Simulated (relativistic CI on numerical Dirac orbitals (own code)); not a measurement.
Calculated at this level of theory: Dirac-Coulomb-Breit CI, KLI orbitals optimised for each configuration, model QED, unscaled Slater integrals (own radial code, finite nucleus).

Configurations in the expansion (outside the closed core [Xe] 4f14 5d10 6s2): 5f14.6p6.6d, 5f14.6p6.7s, 5f14.6p6.6f, 5f14.6p6.7p, 5f14.6p5.6d2, 5f14.6p6.6g, 5f14.6p6.7d, 5f14.6p6.8s, 5f14.6p6.8p, 5f13.6p6.6d2, 5f14.6p6.5g, 5f14.6p6.7f, 5f13.6p6.6d.7s, 5f14.6p6.9s, 5f14.6p5.6d.6f, 5f14.6p6.9p, 5f13.6p6.6d.5g, 5f14.6p5.6d.7s, 5f13.6p6.6d.7p, 5f14.6p5.6d.6g, 5f14.6p5.6d.7p, 5f13.6p6.6d.6f, 5f13.6p6.6d.7d, 5f13.6p6.6d.8s. Double excitations out of closed p, d and f shells are left out; levels of such configurations are missing from the list, as are those of other unlisted configurations, and high levels can miss mixing partners.

At this charge configurations can still be misplaced by up to about 7 % of their energy. Levels and lines within the n = 5 or 6 shells can be off by up to 10 % or somewhat more, and those that change n by about 2 %, since core polarisation is missing. Levels that differ in their count of f electrons can be misplaced by several ten thousand cm⁻¹, since the correlation energy of f electrons is missing or only estimated; rates across such gaps can be off by orders of magnitude.

Outline of the computed level scheme of Bh VII. Lowest level of each configuration: 5f14.6p6.6d 2D_3/2 at 0.0000 eV; 5f14.6p6.7s 2S_1/2 at 6.9439 eV; 5f14.6p6.7p 2P°_1/2 at 16.5038 eV; 5f14.6p6.6f 2F°_5/2 at 33.2949 eV; 5f14.6p6.7d 2D_3/2 at 35.4893 eV; 5f14.6p5.6d2 4D°_1/2 at 35.8367 eV; 5f13.6p6.6d2 4F°_7/2 at 36.1795 eV; 5f14.6p6.8s 2S_1/2 at 36.7985 eV; 5f14.6p6.8p 2P°_1/2 at 40.6150 eV.

Some strong electric-dipole decays among the lowest 45 levels: 5f14.6p6.6f 2F°_7/2 → 5f14.6p6.6d 2D_5/2 (1.5e+10 s⁻¹); 5f14.6p6.6f 2F°_5/2 → 5f14.6p6.6d 2D_3/2 (1.2e+10 s⁻¹); 5f14.6p6.7d 2D_3/2 → 5f14.6p6.7p 2P°_1/2 (8.9e+09 s⁻¹); 5f14.6p6.7p 2P°_3/2 → 5f14.6p6.6d 2D_5/2 (6.6e+09 s⁻¹); 5f14.6p6.7d 2D_5/2 → 5f14.6p6.7p 2P°_3/2 (5.8e+09 s⁻¹); 5f14.6p6.8s 2S_1/2 → 5f14.6p6.7p 2P°_3/2 (5.8e+09 s⁻¹); 5f14.6p6.7p 2P°_3/2 → 5f14.6p6.7s 2S_1/2 (5.0e+09 s⁻¹); 5f14.6p6.7p 2P°_1/2 → 5f14.6p6.6d 2D_3/2 (3.9e+09 s⁻¹).

LS names give the leading component of a level, which can be under half, so a name can repeat, a term be missing and a line seem to break the LS rules.

Timing: the calculation behind this needed 5.2 s of wall time on one thread of Intel Xeon Platinum 8488C (Sapphire Rapids). The host was shared, so the time is rough.
